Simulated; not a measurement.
Values are calculated unless marked as measured or tabulated.
The radium ion Ra2+, configuration [Rn]. Code: a radial shooting solver on a logarithmic mesh with Libxc functionals. Model: scalar-relativistic Kohn-Sham, SCAN, spin-polarised, spherical densities, finite nucleus; meta-GGA in the generalised Kohn-Sham scheme; Fermi nuclear charge, rms radius 5.7211 fm.

Normalised radial functions P(r) = r R(r), r in bohr:

r	6s	6p
0.0009212	0.0500	0.0014
0.001477	0.0677	0.0030
0.002387	0.0882	0.0066
0.003827	0.1066	0.0138
0.006184	0.1127	0.0286
0.009914	0.0873	0.0553
0.01602	0.0086	0.0970
0.02589	-0.1120	0.1377
0.04151	-0.1694	0.1207
0.06709	-0.0059	-0.0256
0.1076	0.2354	-0.1928
0.1738	0.0022	-0.0275
0.2787	-0.3368	0.2792
0.4503	0.2543	-0.0956
0.7278	0.3342	-0.3978
1.167	-0.6951	0.3479
1.886	-0.8032	0.8227
3.023	-0.2329	0.4169
4.885	-0.0138	0.0571
7.832	-0.0001	0.0014
12.66	0.0000	0.0000

6s: eigenvalue -47.984 eV, 5 radial nodes at r = 0.0166, 0.0678, 0.174, 0.387, 0.859 bohr, <r> = 1.68 bohr, 90 % of the charge inside 2.40 bohr. 6p: eigenvalue -29.145 eV, 4 radial nodes at r = 0.0631, 0.180, 0.419, 0.980 bohr, <r> = 2.05 bohr, 90 % of the charge inside 2.96 bohr.

Empty levels of this run are not shown, since the potential may be unsettled where no density lies.

The calculation behind this took 0.32 s (wall time) on one thread (processor not recorded).
